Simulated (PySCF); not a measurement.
# [Ce(OCH3)2]2+ at several levels of theory

Computed with PySCF 2.14.0 (density fitting, no spin-orbit coupling) at the geometry relaxed with PBE0:

```xyz
11
[Ce(OCH3)2]2+ (singlet)
Ce    0.0000    0.0000   -0.5318
O     1.5076   -0.0092    0.6663
C     2.5048   -0.0095    1.7165
H     3.4733    0.2272    1.2570
H     2.2194    0.7462    2.4606
H     2.5179   -1.0126    2.1652
O    -1.5076    0.0092    0.6663
C    -2.5048    0.0095    1.7165
H    -3.4733   -0.2272    1.2570
H    -2.2194   -0.7462    2.4606
H    -2.5179    1.0126    2.1652
```

```
level                                                          basis    state  HOMO (eV)  gap (eV)  charge on Ce1 (e)  population of f-type functions on Ce1 (polarisation alone where 4f lies in the core)  dipole about the centre of mass (D)  largest force component (eV/Å)
 PBE0  Ce lcecp-2-SVP with ECP46, O def2-SVP, C def2-SVP, H def2-SVP  singlet          –         –               1.93                                                                                  0.16                                 0.87                            0.01
   HF                                                       the same  singlet          –         –               2.34                                                                                  0.17                                 2.59                            0.60
 TPSS                                                       the same  singlet          –         –               1.83                                                                                  0.15                                 0.42                            1.16
```

In the lcecp rows the 4f levels are missing from HOMO and gap, and the state counts the valence alone.

Charges are Mulliken's, which hang on the basis. The relaxation used the grid (50, 194), these runs (75, 302) or, all-electron (x2c bases, spin-free X2C Hamiltonian), (99, 590).

(1) What does PBE0 with Ce lcecp-2-TZVP with ECP46, O def2-TZVP, C def2-TZVP, H def2-TZVP give here?

A frequency check found unstable modes (2, the lowest at -43 cm⁻¹), so the relaxed geometry is probably a saddle point.

## Answers

(1) state singlet, charge on Ce1 (e) 2.02, population of f-type functions on Ce1 (polarisation alone where 4f lies in the core) 0.17, dipole about the centre of mass (D) 0.96, largest force component (eV/Å) 0.33. Time: 24 s on 2 threads of Arm Neoverse V2, on a shared host, from free ions and atoms.
